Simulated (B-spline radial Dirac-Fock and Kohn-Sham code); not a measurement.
**Compton profile of Ds⁸⁶⁺**

System: the Ds⁸⁶⁺ ion, 1s2 2s2 2p6 3s2 3p6 3d6 (predicted ground configuration).

Calculated with a radial B-spline solver, using the impulse approximation on Dirac-Fock orbitals of the configuration average with a finite nucleus. pz is in atomic units of momentum; subshell profiles are per electron, for a selection of subshells; open shells are spread over both j values by their weights.

```
 pz   J total   J 2p1/2   J 3s1/2   J 3d5/2
  0    0.4760   0.00917    0.0420    0.0190
1.4    0.4744   0.00917    0.0413    0.0190
  2    0.4728   0.00917    0.0406    0.0190
2.9    0.4692   0.00917    0.0391    0.0190
4.2    0.4616   0.00917    0.0360    0.0190
  6    0.4462   0.00917    0.0307    0.0190
8.8    0.4115   0.00915    0.0216    0.0188
 13    0.3417   0.00906    0.0105    0.0178
 18    0.2540   0.00881   0.00450    0.0148
 27    0.1426   0.00787   0.00338   0.00763
 39   0.07270   0.00596   0.00201   0.00217
 57   0.03074   0.00327  0.000343  0.000292
 82   0.01233   0.00129  0.000102  2.50e-05
120  0.004731  0.000357  8.43e-05  1.33e-06
```

J(0) = 0.4760. The 3p3/2 subshell gives the largest part, 24 %.

Mean momentum ⟨p⟩ by subshell (a.u.): 1s1/2 167, 2s1/2 59.2, 2p1/2 75.4, 2p3/2 51.6, 3s1/2 29.0, 3p1/2 34.2, 3p3/2 27.3, 3d3/2 32.4, 3d5/2 30.8.
